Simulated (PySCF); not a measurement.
**Static response to an electric field**

Species: C₇H₇ (charge +1).
Cartesian coordinates in Å at the GFN2-xTB level; atoms count from 1:
```xyz
14
C7H7 angstrom
C     -1.344    0.871   -0.076
C     -1.520   -0.509   -0.048
C     -0.551   -1.505    0.013
C      0.833   -1.368    0.061
C      1.589   -0.201    0.065
C      1.149    1.118    0.017
C     -0.157    1.594   -0.048
H     -2.253    1.459   -0.124
H     -2.547   -0.853   -0.079
H     -0.923   -2.523    0.026
H      1.396   -2.293    0.105
H      2.664   -0.336    0.112
H      1.926    1.874    0.033
H     -0.263    2.673   -0.079
```

Level: CAM-B3LYP/def2-SVPD (PySCF), static field, nuclei fixed, core orbitals frozen in the response. The polarisability tensor in these axes (au):

```
x   89.85  0.04  1.92
y    0.04 89.87 -1.18
z    1.92 -1.18 40.75
```

What are the eigenvalues, a third of the trace, and Δα (Δα² = ½Σ(αi − αj)² over the three pairs)?

Principal values 40.65, 89.90 and 89.92 au; mean 73.49 au = 10.89 Å³ = 12.12 × 10⁻⁴⁰ C²·m²/J; Δα = 49.26 au (67 % of the mean).

Sum over states: ᾱ = Σ f/ω², ω in Eh. What share falls to these 8 lowest TDDFT singlets (eV, f)? 4.99, 0.0000; 4.99, 0.0000; 6.26, 0.0000; 6.29, 0.0008; 6.29, 0.0004; 6.32, 0.0065; 6.42, 0.6430; 6.42, 0.6428.

They add up to 23.24 au, 31.6 % of the 73.49 au; the largest single term is 11.55 au, from the state at 6.42 eV. Terms in order: 0.00, 0.00, 0.00, 0.02, 0.01, 0.12, 11.55, 11.54 au. Higher excitations give the rest. The strengths listed sum to 1.294.

Rayleigh depolarisation ratio (linearly polarised light, static tensor)?

ρ = 3Δα²/(45ᾱ² + 4Δα²) = 7280.4/(243048 + 9707.2) = 0.0288.

Give the eigenvalues of the traceless quadrupole moment Θ = ½Σq(3rr − r²1), origin at the centre of nuclear charge.

-18.72, 9.35, 9.37 D·Å. The values depend on the origin, since the species is charged. The electronic extent ⟨r²⟩ about the same centre is 631 bohr², a root-mean-square distance of 1.92 Å for the 48 electrons.

Isolated species at its GFN2-xTB geometry, gas phase.

Timing: the TDDFT CAM-B3LYP/def2-SVPD run behind this (14 atoms in its input) needed 26 s on one thread (processor not recorded).
